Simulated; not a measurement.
Someone meant to run the program with BLYP/3-21G on C3H7O3, charge +1, singlet, at a GFN2-xTB geometry.

The program was given this input:
Input:
```yaml
crystal:
  periodic: [true, true, true]
  atoms:
    - {symbol: C, position_ang: [2.36032587, 0.21027198, 0.09300496]}
    - {symbol: O, position_ang: [1.14551794, -0.55820417, 0.15594659]}
    - {symbol: C, position_ang: [-0.00951576, -0.02715137, 0.00403954]}
    - {symbol: O, position_ang: [-0.22212090, 1.23115050, -0.21869515]}
    - {symbol: O, position_ang: [-0.99568903, -0.82311189, 0.08402118]}
    - {symbol: C, position_ang: [-2.34622995, -0.34687137, -0.06931354]}
    - {symbol: H, position_ang: [2.39393837, 0.96155530, 0.88501374]}
    - {symbol: H, position_ang: [3.15559100, -0.51563358, 0.25805874]}
    - {symbol: H, position_ang: [2.49053887, 0.66328619, -0.89221433]}
    - {symbol: H, position_ang: [0.55192752, 1.82013155, -0.27546974]}
    - {symbol: H, position_ang: [-2.58196553, 0.38903115, 0.69983258]}
    - {symbol: H, position_ang: [-2.48650404, 0.09427892, -1.05644025]}
    - {symbol: H, position_ang: [-2.97267123, -1.22882050, 0.04465250]}
basis:
  gaussian:
    orbitals: 3-21G.json
hamiltonian:
  xc: blyp
total_charge: 1
```
The basis file holds 3-21G in the JSON format of the Basis Set Exchange.

What the program printed (banner, timings and long lists left out):

```
Error: YAML parse error: error: line 2 column 3: crystal: missing field `lattice` (a structure is typed as `lattice` and `atoms`, a molecule's as `atoms` in Å alone, or read from a run's directory, `checkpoint`)
 --> <input>:2:3
  |
1 | crystal:
2 |   periodic: [true, true, true]
  |   ^ crystal: missing field `lattice` (a structure is typed as `lattice` and `atoms`, a molecule's as `atoms` in Å alone, or read from a run's directory, `checkpoint`)
3 |   atoms:
4 |     - {symbol: C, position_ang: [2.36032587, 0.21027198, 0.09300496…
  |
```

**Question.** Why isn't this the intended calculation, and what should change?

**Answer.** periodic was left true beside a Gaussian basis. The program stops before any SCF cycle: `Error: YAML parse error: error: line 2 column 3: crystal: missing field 'lattice' (a structure is typed as 'lattice' and 'atoms', a molecule's as 'atoms' in Å alone, or read from a run's directory, 'checkpoint')`. Mend: periodic: [false, false, false].
```diff
 crystal:
-  periodic: [true, true, true]
+  periodic: [false, false, false]
   atoms:
```
The mended run converges to -341.92503 Eh.
